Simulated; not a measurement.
The structure below was handed to an optimiser as a first guess. SiF3(CH3), start shape: square pyramidal with the centre at the apex.

```xyz
8

Si    -0.7800     0.0000     0.7184
C      0.9130     0.0000    -0.0711
H      1.6770     0.0000     0.7063
H      1.0256    -0.8898    -0.6905
H      1.0256     0.8898    -0.6905
F     -0.7800     1.5210     0.0091
F     -2.3010     0.0000     0.0091
F     -0.7800    -1.5210     0.0091
```
Charge 0, spin multiplicity 1.

### Question
Where does a relaxation with PBE0/def2-TZVP, restricted take it?

### Answer
After 15 energy evaluations the energy has fallen by 609.5 kJ/mol and the intended bonds are there, in a shape that is tetrahedral. The end point (C3v): first-order saddle, 134i cm⁻¹. The lowest imaginary mode moves mainly H4, H5, H3. The symmetry of the start probably held the run here.
Displaced along the imaginary mode, the structure relaxes by a further 4.44 kJ/mol and now the bonds are those of the previous point, in a shape that is tetrahedral (now against before: another conformation, F–Si–C–H torsions 60° against 0/120°). The end point (C3v): minimum.

Final geometry:
```xyz
8

Si    -0.8370     0.0000    -0.0417
C      0.9891     0.0000     0.0492
H      1.3346    -0.7081     0.8050
H      1.4201    -0.2848    -0.9127
H      1.3591     0.9930     0.3124
F     -1.3694     1.0180    -1.1249
F     -1.4919     0.4050     1.3368
F     -1.4043    -1.4230    -0.4242
```

Bonds are judged by distance (1.2 times the sum of covalent radii, 1.32 for bridging hydrogen, 1.5 where pieces are held stiffly; atoms across a flat four-ring of two O, N, S or halogen bridges, and doubly bridged s-block atoms, are not joined).
